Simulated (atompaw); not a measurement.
Pseudopotential generation for Pt: PAW (atompaw), LDA (PW92), scalar-relativistic.

Input for atompaw 4.2.0.5:

```
Pt 78
LDA-PW scalarrelativistic loggrid 2001 logderivrange -10 5 376
6 6 5 4 0 0
6 0 0.75
6 1 0.25
5 2 9
0 0 0
c
c
c
c
v
v
c
c
c
v
v
c
c
v
v
3
2.55 2.20 1.80 1.60
n
n
y
-0.1
n
y
-2.7
n
custom rrkj gramschmidtortho sinc
4 -0.5 troulliermartins
1.35
2.55
1.50
2.05
2.55
2.55
0.55
0.55
PWSCFOUT
UPFDX 0.0125d0 UPFXMIN -7.d0 UPFZMESH 78.d0
END
```

Command:

```bash
atompaw < Pt.input > Pt.log
```

Output (summary file):

```
[... start of the log left out ...]
         rc =    2.5550960169590300
        irc =         1499
   rc_shape =    2.2122648108358112
    rc_vloc =    1.8007382865452717
    rc_core =    1.6024993171444299
   Vloc: Norm-conserving Troullier-Martins with l= 4;e=  -5.0000E-01
   Projector type: RRKJ pseudization + Gram-Schmidt ortho.
   Sinc^2 compensation charge shape zeroed at   2.2123E+00

 Number of basis functions     8
 No.   n  nodes  l      Energy         Cp coeff         Occ
  1    5    4    0   -0.7551881E+01  0.1000000E+01  0.2000000E+01
  2    6    5    0   -0.4683304E+00  0.4117025E+00  0.7500000E+00
  3    5    3    1   -0.4177519E+01  0.1000000E+01  0.6000000E+01
  4    6    4    1   -0.9552701E-01 -0.2465395E+00  0.2500000E+00
  5    5    2    2   -0.5073951E+00  0.1000000E+01  0.9000000E+01
  6  999    3    2   -0.1000000E+00  0.6154175E+01  0.0000000E+00
  7    4    0    3   -0.5221671E+01  0.1000000E+01  0.1400000E+02
  8  999    1    3   -0.2700000E+01  0.2808890E-02  0.0000000E+00

 Eigenvalues of overlap operator (in the basis of projectors):
    1       -2.88529369E-02
    2        9.64071387E-02
    3        1.32285326E-01
    4        1.55396313E+00
    5        6.61395553E+00
    6        6.62645246E+00
    7        2.05122385E+03
    8        8.71566806E+03

The overlap operator has at least one negative eigenvalue!
It might be not positive definite...
Program is stopping.
This probably means that your projectors are too similar
or that your PAW basis is incomplete.
Advice: try to change your input parameters (f.i. : reference energies).
```

The run stopped because the overlap operator built from these waves and projectors is not positive definite.

The run took about 16 s on one core of a shared server CPU.
